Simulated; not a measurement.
Question: The mean radii <r> (bohr) of the occupied orbitals of an atom or ion are listed with their occupations. Calculated with a radial shooting solver on a logarithmic mesh with Libxc functionals: scalar-relativistic Kohn-Sham, exchange-only B88, spin-polarised, spherical densities, point nucleus.

| orbital | occ. | <r> |
|---|---|---|
| 1s down | 1 | 0.01062 |
| 1s up | 1 | 0.01062 |
| 2s up | 1 | 0.04463 |
| 2s down | 1 | 0.04463 |
| 2p up | 3 | 0.04412 |
| 2p down | 3 | 0.04412 |
| 3s up | 1 | 0.1161 |
| 3s down | 1 | 0.1161 |
| 3p up | 3 | 0.1247 |
| 3p down | 3 | 0.1247 |
| 3d up | 5 | 0.1146 |
| 3d down | 5 | 0.1146 |
| 4s up | 1 | 0.2482 |
| 4s down | 1 | 0.2482 |
| 4p up | 3 | 0.2758 |
| 4p down | 3 | 0.2758 |
| 4d up | 5 | 0.2847 |
| 4d down | 5 | 0.2847 |
| 4f up | 7 | 0.2720 |
| 4f down | 7 | 0.2720 |
| 5s up | 1 | 0.4951 |
| 5s down | 1 | 0.4951 |
| 5p up | 3 | 0.5696 |
| 5p down | 3 | 0.5696 |
| 5d up | 5 | 0.6492 |
| 5d down | 5 | 0.6489 |
| 6s up | 1 | 1.053 |
| 6s down | 1 | 1.044 |
| 6p up | 3 | 1.338 |
| 6p down | 3 | 1.317 |
| 5f up | 7 | 0.8349 |
| 5f down | 7 | 0.8259 |
| 6d up | 5 | 2.020 |
| 6f up | 2 | 10.24 |

Name the element and its charge. Open shells, if any, are filled with parallel spins first.

Answer: Z = 107, bohrium, charge 0: Bh in [Rn] 5f14 6d5 6f2. The 1s radius gives Z: for a bare nucleus <r> = (2 gamma + 1)/(2Z) with gamma = sqrt(1 - (Z/c)^2), 0.01051 bohr for Z = 107, and screening makes it slightly larger (0.01062 here). The occupations add up to 107, and the charge is Z minus that.

Time and hardware: the run behind this needed 0.47 s on one thread of Arm Neoverse V2. The host was shared, so the time is rough.
